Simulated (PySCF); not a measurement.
## Excitation energy of At⁺ by level of theory

At⁺ [Xe] 4f14 5d10 6s2 6p4 (3P) → At⁺ [Xe] 4f14 5d10 6s1 6p4 7s1 (5P), as a difference of total energies. All numbers are calculated (PySCF 2.14, a scalar-relativistic core potential, in aug-cc-pVTZ-PP with one added diffuse shell each of d, f type with ECP60MDF (6s5p5d3f, 67 functions)). Correlated levels: valence: 5s2 5p6 5d10 frozen. The calculations carry no spin-orbit coupling.

| method | excitation energy (cm⁻¹) |
| --- | --- |
| UHF | 173260 |
| MP2 (valence) | 171480 |
| SCS-MP2 (valence) | 172380 |
| CCSD (valence) | 166170 |
| CCSD(T) (valence) | 153780 |

Spin-orbit coupling is strong in these open shells (close to jj coupling). The scalar numbers leave it out and a first-order estimate fails, so it can dominate the gap to the real levels.

The upper state lies above the first ionisation limit, where it may autoionise and the basis confines it. A Rydberg-like electron needs more diffuse functions than a valence basis has.

The promoted electron is Rydberg-like, and one or two diffuse shells describe it only roughly, which tends to raise the upper state.

The coupled-cluster amplitudes are large for the upper state (T1 above 0.03 or a double amplitude above 0.15), so a single reference is strained.
